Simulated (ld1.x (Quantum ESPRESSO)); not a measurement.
## Ca (Z = 20) TM: all-electron and pseudo phase curves

calcium (Ca), norm-conserving Troullier–Martins (Kleinman–Bylander form), made with ld1.x (Quantum ESPRESSO) 7.5 (PBEsol, fully relativistic). Core [Ar], reference 3d0 4s0.5 4p0 (charge +1.5). Waves: 4p (bound, empty): rc 2.85 bohr; 3d (bound, empty): rc 2.15 bohr; 4s (bound): rc 2.60 bohr. Local part: the s channel. Core correction: none.

Open shells are filled in proportion to 2j + 1 (rel_dist='average').

The phase is arctan(r·u′/u) with u = r·R(r), unwrapped; energies in Ry, scanned from -3 to 5 Ry. A pole is an energy at which the radial function vanishes at the test radius. The pseudo phase is shifted by a multiple of π to meet the all-electron one at the reference energy, and phase errors are pseudo minus all-electron; the curves can meet again beyond the range given. Levels narrower than the energy grid can be missing from the lists of poles.

| channel | radius (bohr) | reference energy (Ry) | poles, all-electron | poles, pseudo | unbroken range about the reference energy with phases within 0.05 rad | phase error 1 Ry above the reference energy (rad) |
| --- | --- | --- | --- | --- | --- | --- |
| s | 3.11 | -0.86 | 0.77 | 0.51, 3.33 | below 0.6 | -0.028 |
| p1/2 | 3.11 | -0.61 | -2.83, 1.49 | 1.39 | -2.6 to 3.2 | -0.021 |
| p3/2 | 3.11 | -0.61 | -2.80, 1.51 | 1.38 | -2.5 to 3.3 | -0.024 |
| d3/2 | 3.11 | -0.88 | -0.67, 2.63 | -0.66, 4.54 | below -0.2 | +0.122 |
| d5/2 | 3.11 | -0.88 | -0.67, 2.64 | -0.66, 4.54 | below -0.2 | +0.122 |

Phases in the s channel:

```tsv
E (Ry)	all-electron	pseudo
-3.00	1.329	1.321
-2.52	1.285	1.278
-2.04	1.212	1.204
-1.56	1.056	1.048
-1.08	0.538	0.534
-0.60	-0.841	-0.848
-0.12	-1.338	-1.359
0.36	-1.496	-1.532
0.84	-1.580	-1.650
1.32	-1.643	-1.822
1.80	-1.704	-2.979
2.28	-1.783	-4.456
2.76	-1.926	-4.628
3.24	-2.343	-4.702
3.72	-3.710	-4.755
4.20	-4.331	-4.807
4.68	-4.505	-4.879
```

The calculation behind this took 3.6 s of wall time on one thread (processor not recorded).
